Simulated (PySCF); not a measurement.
C2ClO2Pt, charge +1, triplet, at a GFN2-xTB geometry of the parent state (such geometries of metal compounds can be far from the true shape) (the multiplicity is a formal guess) (core potentials on Pt); DF-TPSS/def2-SVP run with PySCF.

Input for PySCF:
```python
from pyscf import gto, scf, dft

mol = gto.Mole()
mol.atom = '''
    Pt   -0.10034915   -0.07823285    0.00708963
    Cl   -1.70230998   -1.32713188    0.12026756
    O     0.41165848    2.55148831   -1.39841969
    C     0.31507625    1.58271118   -0.84308924
    O     2.68810317   -0.13489407    1.17942270
    C     1.67965885   -0.02760278    0.70216196
'''
mol.basis = 'def2-svp'
mol.ecp = {'Pt': 'def2-svp'}
mol.charge = 1
mol.spin = 2
mol.verbose = 4
mol.build()

mf = dft.UKS(mol)
mf.xc = 'tpss'
mf = mf.density_fit(auxbasis='def2-universal-jkfit')
mf.kernel()
mf.analyze()
```

Task: Predict the main parts of the log of this PySCF run.

Result: 
```
PySCF version 2.14.0

[INPUT] verbose = 4
[INPUT] num. atoms = 6
[INPUT] num. electrons = 62
[INPUT] charge = 1
[INPUT] spin (= nelec alpha-beta = 2S) = 2
[INPUT] symmetry False subgroup None
[INPUT] Mole.unit = angstrom
[INPUT] Symbol           X                Y                Z      unit          X                Y                Z       unit  Magmom
[...]
nuclear repulsion = 324.635879971528
number of shells = 44
number of NR pGTOs = 189
number of NR cGTOs = 106
basis = def2-svp
ecp = {'Pt': 'def2-svp'}

******** <class 'pyscf.df.df_jk.DFUKS'> ********
method = DFUKS
initial guess = minao
damping factor = 0
level_shift factor = 0
DIIS = <class 'pyscf.scf.diis.CDIIS'>
diis_start_cycle = 1
diis_space = 8
diis_damp = 0
SCF conv_tol = 1e-09
SCF conv_tol_grad = None
SCF max_cycles = 50
direct_scf = False
number electrons alpha = 32  beta = 30
XC library pyscf.dft.libxc version 7.1.2
    S. Lehtola, C. Steigemann, M. J. T. Oliveira, and M. A. L. Marques,  SoftwareX 7, 1–5 (2018)
XC functionals = tpss
    J. Tao, J. P. Perdew, V. N. Staroverov, and G. E. Scuseria,  Phys. Rev. Lett. 91, 146401 (2003)
    J. P. Perdew, J. Tao, V. N. Staroverov, and G. E. Scuseria,  J. Chem. Phys. 120, 6898 (2004)
    J. Tao, J. P. Perdew, V. N. Staroverov, and G. E. Scuseria,  Phys. Rev. Lett. 91, 146401 (2003)
    J. P. Perdew, J. Tao, V. N. Staroverov, and G. E. Scuseria,  J. Chem. Phys. 120, 6898 (2004)
radial grids:
    Treutler-Ahlrichs [JCP 102, 346 (1995); DOI:10.1063/1.469408] (M4) radial grids

becke partition: Becke, JCP 88, 2547 (1988); DOI:10.1063/1.454033
pruning grids: <function nwchem_prune>
grids dens level: 3
symmetrized grids: False
atomic radii adjust function: <function treutler_atomic_radii_adjust>
small_rho_cutoff = 0
Set gradient conv threshold to 3.16228e-05
tot grids = 99592
init E= -795.298975811241

cycle= 1 E= -804.92610623892  delta_E= -9.63  |g|= 1.09  |ddm|= 6.16

cycle= 2 E= -793.143916875985  delta_E= 11.8  |g|= 3.98  |ddm|= 5.22

cycle= 3 E= -805.041567672895  delta_E= -11.9  |g|= 0.92  |ddm|= 4.79

cycle= 4 E= -805.435259568303  delta_E= -0.394  |g|= 0.537  |ddm|= 1.79

cycle= 5 E= -805.584159938417  delta_E= -0.149  |g|= 0.182  |ddm|= 0.642

cycle= 6 E= -805.576296148924  delta_E= 0.00786  |g|= 0.222  |ddm|= 0.272

cycle= 7 E= -805.597670161532  delta_E= -0.0214  |g|= 0.0292  |ddm|= 0.183

cycle= 8 E= -805.598097318332  delta_E= -0.000427  |g|= 0.00787  |ddm|= 0.0363

cycle= 9 E= -805.598122932237  delta_E= -2.56e-05  |g|= 0.00284  |ddm|= 0.00665

cycle= 10 E= -805.598126643975  delta_E= -3.71e-06  |g|= 0.000836  |ddm|= 0.00355

cycle= 11 E= -805.598127108937  delta_E= -4.65e-07  |g|= 0.00019  |ddm|= 0.0013

cycle= 12 E= -805.598127129864  delta_E= -2.09e-08  |g|= 4.71e-05  |ddm|= 0.00022

cycle= 13 E= -805.598127131764  delta_E= -1.9e-09  |g|= 4.63e-05  |ddm|= 8.66e-05

cycle= 14 E= -805.598127132353  delta_E= -5.89e-10  |g|= 4.17e-05  |ddm|= 5.4e-05

cycle= 15 E= -805.598127132943  delta_E= -5.9e-10  |g|= 2.09e-05  |ddm|= 4.97e-05

Extra cycle  E= -805.598127131491  delta_E= 1.45e-09  |g|= 5.56e-05  |ddm|= 8.57e-05
converged SCF energy = -805.598127131491  <S^2> = 2.0025679  2S+1 = 3.0017114
**** SCF Summaries ****
Total Energy =                        -805.598127131491083
Nuclear Repulsion Energy =             324.635879971527800
One-electron Energy =                -1782.208589343409130
Two-electron Energy =                  651.974582240390191
Two-electron Coulomb Energy =          719.524524912712650
DFT Exchange-Correlation Energy =      -67.549942672322473
**** MO energy ****
                             alpha | beta                alpha | beta
[...]
spin_pop of  0 Pt 5s        0.00021
spin_pop of  0 Pt 6s       -0.00419
spin_pop of  0 Pt 7s        0.00047
spin_pop of  0 Pt 8s        0.00016
spin_pop of  0 Pt 9s        0.00003
spin_pop of  0 Pt 10s        0.00004
spin_pop of  0 Pt 5px       0.00638
spin_pop of  0 Pt 5py       0.00860
spin_pop of  0 Pt 5pz       0.00815
spin_pop of  0 Pt 6px       0.01239
spin_pop of  0 Pt 6py       0.01366
spin_pop of  0 Pt 6pz       0.01304
spin_pop of  0 Pt 7px       0.00080
spin_pop of  0 Pt 7py       0.00094
spin_pop of  0 Pt 7pz       0.00053
spin_pop of  0 Pt 5dxy      0.01101
spin_pop of  0 Pt 5dyz      0.26466
spin_pop of  0 Pt 5dz^2     0.43909
spin_pop of  0 Pt 5dxz      0.03201
spin_pop of  0 Pt 5dx2-y2    0.17057
spin_pop of  0 Pt 6dxy      0.00027
spin_pop of  0 Pt 6dyz      0.02342
spin_pop of  0 Pt 6dz^2     0.03310
spin_pop of  0 Pt 6dxz      0.00354
spin_pop of  0 Pt 6dx2-y2    0.01294
spin_pop of  0 Pt 5f-3      0.00012
spin_pop of  0 Pt 5f-2     -0.00001
spin_pop of  0 Pt 5f-1      0.00033
spin_pop of  0 Pt 5f+0     -0.00000
spin_pop of  0 Pt 5f+1     -0.00003
spin_pop of  0 Pt 5f+2      0.00031
spin_pop of  0 Pt 5f+3     -0.00006
spin_pop of  1 Cl 1s       -0.00000
spin_pop of  1 Cl 2s       -0.00000
spin_pop of  1 Cl 3s        0.00222
spin_pop of  1 Cl 4s        0.00009
spin_pop of  1 Cl 2px       0.00000
spin_pop of  1 Cl 2py       0.00001
spin_pop of  1 Cl 2pz       0.00002
spin_pop of  1 Cl 3px       0.07541
spin_pop of  1 Cl 3py       0.14908
spin_pop of  1 Cl 3pz       0.32907
spin_pop of  1 Cl 4px       0.00556
spin_pop of  1 Cl 4py       0.00989
spin_pop of  1 Cl 4pz       0.01066
spin_pop of  1 Cl 3dxy      0.00059
spin_pop of  1 Cl 3dyz      0.00276
spin_pop of  1 Cl 3dz^2     0.00007
spin_pop of  1 Cl 3dxz      0.00306
spin_pop of  1 Cl 3dx2-y2    0.00976
spin_pop of  2 O 1s       -0.00000
spin_pop of  2 O 2s        0.00068
spin_pop of  2 O 3s        0.00030
spin_pop of  2 O 2px      -0.00439
spin_pop of  2 O 2py       0.01523
spin_pop of  2 O 2pz       0.01615
spin_pop of  2 O 3px       0.00059
spin_pop of  2 O 3py       0.00028
spin_pop of  2 O 3pz       0.00079
spin_pop of  2 O 3dxy      0.00006
spin_pop of  2 O 3dyz      0.00011
spin_pop of  2 O 3dz^2     0.00010
spin_pop of  2 O 3dxz      0.00003
spin_pop of  2 O 3dx2-y2    0.00011
spin_pop of  3 C 1s        0.00000
spin_pop of  3 C 2s        0.06720
spin_pop of  3 C 3s        0.00733
spin_pop of  3 C 2px       0.01468
spin_pop of  3 C 2py       0.02236
spin_pop of  3 C 2pz       0.01523
spin_pop of  3 C 3px       0.00703
spin_pop of  3 C 3py       0.00353
spin_pop of  3 C 3pz       0.00712
spin_pop of  3 C 3dxy      0.00012
spin_pop of  3 C 3dyz      0.00046
spin_pop of  3 C 3dz^2     0.00082
spin_pop of  3 C 3dxz      0.00005
spin_pop of  3 C 3dx2-y2    0.00065
spin_pop of  4 O 1s       -0.00000
spin_pop of  4 O 2s        0.00068
spin_pop of  4 O 3s        0.00045
spin_pop of  4 O 2px       0.01381
spin_pop of  4 O 2py      -0.00151
spin_pop of  4 O 2pz       0.01471
spin_pop of  4 O 3px       0.00027
spin_pop of  4 O 3py       0.00057
spin_pop of  4 O 3pz       0.00077
spin_pop of  4 O 3dxy      0.00005
spin_pop of  4 O 3dyz      0.00001
spin_pop of  4 O 3dz^2     0.00009
spin_pop of  4 O 3dxz      0.00011
spin_pop of  4 O 3dx2-y2    0.00013
spin_pop of  5 C 1s        0.00000
spin_pop of  5 C 2s        0.06694
spin_pop of  5 C 3s        0.00465
spin_pop of  5 C 2px       0.02614
spin_pop of  5 C 2py       0.01171
spin_pop of  5 C 2pz       0.01436
spin_pop of  5 C 3px       0.00235
spin_pop of  5 C 3py       0.00585
spin_pop of  5 C 3pz       0.00831
spin_pop of  5 C 3dxy      0.00033
spin_pop of  5 C 3dyz     -0.00000
spin_pop of  5 C 3dz^2     0.00080
spin_pop of  5 C 3dxz      0.00061
spin_pop of  5 C 3dx2-y2    0.00049
In total            32.00000 | 30.00000

WARN: System has nonzero charge 1; the dipole moment is origin-dependent.
Location of origin: [0. 0. 0.]

Dipole moment(X, Y, Z, Debye):  0.73717,  0.57458, -0.05196
```
